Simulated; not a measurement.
Gas-phase electronic energies from the program, PBE0-D4/def2-TZVP geometries. CBS: MP2 limit from def2 TZ/QZ plus the TZ coupled-cluster correction, frozen cores. This one scheme is used for every species. DFT in def2-TZVPP. B3LYP here is the variant with VWN-RPA as its local correlation; programs differ in this. Triplets are unrestricted, without spin–orbit coupling. Each species was taken in one conformer, which may not be the lowest.

Reaction (formal loss of a carbene): `CSB(C)O` → `[CH2]` (triplet) + `CSBO`

```json
{"level": "B3LYP-D4", "ΔE (kJ/mol)": "477.9"}
{"level": "BLYP", "ΔE (kJ/mol)": "460.1"}
```

What does CCSD(T)/CBS give? (Estimate.)

Computed: +486.1 kJ/mol. The listed levels differ from it by -8.2, -26.0 kJ/mol.

Largest T1 diagnostic among the species: 0.013.

At CCSD(T), def2-SVP lies −21.9 kJ/mol from the extrapolated value and def2-TZVPP −12.4 kJ/mol. From PBE to PBE0 (25 % exact exchange), in def2-TZVPP and without D4, ΔE moves by −6.7 kJ/mol.

CCSD(T)/CBS has its own doubt, a few kJ/mol and more with outer-core shells, so smaller differences from it don't rank the levels.

Wall times of runs on species here (3 to 12 atoms): CCSD(T)/def2-SVP single point (3 runs), 0.46 to 7 s each; PBE0-D4/def2-TZVP vibrational analysis (3 runs), 1.9 s to 3.2 min each. They ran on 2 to 4 threads of AMD EPYC 7R13 or Arm Neoverse V2 (where recorded). Some hosts were shared, and the program was a development build.
